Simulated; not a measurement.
Results of a calculation; reference values are marked as such.
Species: the cobalt ion Co10+. Configuration: [Ne] 3s2 3p4 3d1 (not the ground configuration). Level of theory: Dirac Kohn-Sham, PBE, spin-unpolarised, spherical densities, finite nucleus; open shells fill j = l - 1/2 first; Fermi nuclear charge, rms radius 3.7875 fm (a radial shooting solver on a logarithmic mesh with Libxc functionals).

Spin-orbit splittings of the eigenvalues, e(l+1/2) - e(l-1/2), with zeta = 2 splitting/(2l+1) and mean radii in bohr:

shell	occ.	splitting (eV)	zeta (eV)	<r> j=l-1/2	<r> j=l+1/2
2p	6	14.92	9.945	0.2218	0.2249
3p	4	2.560	1.707	0.6970	0.7028
3d	1	0.4145	0.1658	0.6737	0.6753
4p	0	0.7498	0.4999	1.510	1.518
4d	0	0.1287	0.05147	1.582	1.584
4f	0	0.02362	0.006748	1.526	1.526

The run behind this needed 0.09 s of wall time on one thread (processor not recorded).
